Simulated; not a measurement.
Species: Ho. Configuration: [Kr] 4d10 4f11 5s1.5 5p6 6s2 5d0.5 (fractional occupations, a model configuration).

All-electron calculation, scalar-relativistic Kohn-Sham, revPBE, spin-polarised, spherical densities, finite nucleus; open shells are filled with parallel spins first (spin-orbit coupling, left out, can overturn this in heavy ions); Fermi nuclear charge, rms radius 5.2022 fm. Program: a radial shooting solver on a logarithmic mesh with Libxc functionals.

Energy parts (hartree):
part                       energy
total                 -12614.6349
kinetic                13639.9430
electron-nucleus      -30907.4952
Hartree                 4923.4453
exchange-correlation    -270.5280

Orbitals (lengths in bohr, moments of r in powers of bohr; r(max) is where P^2 peaks; r(90%) holds 90 % of the orbital's charge):
[
 {"orbital": "1s up", "occ.": "1", "eigenvalue (hartree)": "-2039.271", "r(max)": "0.01312", "r(90%)": "0.0376", "<r>": "0.02074"},
 {"orbital": "1s down", "occ.": "1", "eigenvalue (hartree)": "-2039.269", "r(max)": "0.01312", "r(90%)": "0.0376", "<r>": "0.02074"},
 {"orbital": "2s up", "occ.": "1", "eigenvalue (hartree)": "-341.1769", "r(max)": "0.07462", "r(90%)": "0.136", "<r>": "0.08810"},
 {"orbital": "2s down", "occ.": "1", "eigenvalue (hartree)": "-341.1743", "r(max)": "0.07462", "r(90%)": "0.136", "<r>": "0.08809"},
 {"orbital": "2p up", "occ.": "3", "eigenvalue (hartree)": "-302.2768", "r(max)": "0.06061", "r(90%)": "0.127", "<r>": "0.07807"},
 {"orbital": "2p down", "occ.": "3", "eigenvalue (hartree)": "-302.2746", "r(max)": "0.06061", "r(90%)": "0.127", "<r>": "0.07806"},
 {"orbital": "3s up", "occ.": "1", "eigenvalue (hartree)": "-76.27345", "r(max)": "0.2112", "r(90%)": "0.337", "<r>": "0.2299"},
 {"orbital": "3s down", "occ.": "1", "eigenvalue (hartree)": "-76.22720", "r(max)": "0.2112", "r(90%)": "0.337", "<r>": "0.2298"},
 {"orbital": "3p up", "occ.": "3", "eigenvalue (hartree)": "-64.38308", "r(max)": "0.2077", "r(90%)": "0.342", "<r>": "0.2289"},
 {"orbital": "3p down", "occ.": "3", "eigenvalue (hartree)": "-64.33683", "r(max)": "0.2077", "r(90%)": "0.342", "<r>": "0.2288"},
 {"orbital": "3d up", "occ.": "5", "eigenvalue (hartree)": "-49.29087", "r(max)": "0.1696", "r(90%)": "0.323", "<r>": "0.2079"},
 {"orbital": "3d down", "occ.": "5", "eigenvalue (hartree)": "-49.25526", "r(max)": "0.1696", "r(90%)": "0.323", "<r>": "0.2078"},
 {"orbital": "4s up", "occ.": "1", "eigenvalue (hartree)": "-15.16777", "r(max)": "0.4838", "r(90%)": "0.745", "<r>": "0.5189"},
 {"orbital": "4s down", "occ.": "1", "eigenvalue (hartree)": "-15.06800", "r(max)": "0.4838", "r(90%)": "0.745", "<r>": "0.5189"},
 {"orbital": "4p up", "occ.": "3", "eigenvalue (hartree)": "-11.25547", "r(max)": "0.5056", "r(90%)": "0.800", "<r>": "0.5502"},
 {"orbital": "4p down", "occ.": "3", "eigenvalue (hartree)": "-11.15666", "r(max)": "0.5055", "r(90%)": "0.800", "<r>": "0.5502"},
 {"orbital": "4d up", "occ.": "5", "eigenvalue (hartree)": "-5.96971", "r(max)": "0.5231", "r(90%)": "0.897", "<r>": "0.5965"},
 {"orbital": "4d down", "occ.": "5", "eigenvalue (hartree)": "-5.87076", "r(max)": "0.5230", "r(90%)": "0.897", "<r>": "0.5967"},
 {"orbital": "4f up", "occ.": "7", "eigenvalue (hartree)": "-0.22959", "r(max)": "0.5236", "r(90%)": "1.44", "<r>": "0.8297"},
 {"orbital": "4f down", "occ.": "4", "eigenvalue (hartree)": "-0.13660", "r(max)": "0.5246", "r(90%)": "1.50", "<r>": "0.8549"},
 {"orbital": "5s up", "occ.": "1", "eigenvalue (hartree)": "-1.95051", "r(max)": "1.131", "r(90%)": "1.83", "<r>": "1.267"},
 {"orbital": "5s down", "occ.": "0.5", "eigenvalue (hartree)": "-1.87963", "r(max)": "1.136", "r(90%)": "1.84", "<r>": "1.276"},
 {"orbital": "5p up", "occ.": "3", "eigenvalue (hartree)": "-1.03482", "r(max)": "1.291", "r(90%)": "2.21", "<r>": "1.498"},
 {"orbital": "5p down", "occ.": "3", "eigenvalue (hartree)": "-0.97830", "r(max)": "1.300", "r(90%)": "2.24", "<r>": "1.516"},
 {"orbital": "5d up", "occ.": "0.5", "eigenvalue (hartree)": "-0.06935", "r(max)": "1.944", "r(90%)": "5.10", "<r>": "3.020"},
 {"orbital": "5d down", "occ.": "0", "eigenvalue (hartree)": "-0.04815", "r(max)": "2.027", "r(90%)": "5.73", "<r>": "3.333"},
 {"orbital": "6s up", "occ.": "1", "eigenvalue (hartree)": "-0.15445", "r(max)": "3.315", "r(90%)": "5.79", "<r>": "3.907"},
 {"orbital": "6s down", "occ.": "1", "eigenvalue (hartree)": "-0.14241", "r(max)": "3.392", "r(90%)": "5.96", "<r>": "4.009"}
]

The highest occupied level is 5d up at -1.887 eV. The electron density at the nucleus is 8.477e+05 e/bohr^3 (large components only). The density falls to 0.001 e/bohr^3 at r = 5.16 bohr. Spin moment in Bohr magnetons: 4. Summed over all electrons, <r^2> = 78.31 bohr^2, which gives a Langevin (diamagnetic) susceptibility term of -62 x 10^-6 cm^3/mol. The spin density at the nucleus is 196.6 e/bohr^3 (1s 0.6, 2s -0.4, 3s -9.0, 4s 2.3, 5s 200.9, 6s 2.1).

Run time: the calculation behind this took 0.23 s of wall time on one thread (processor not recorded).
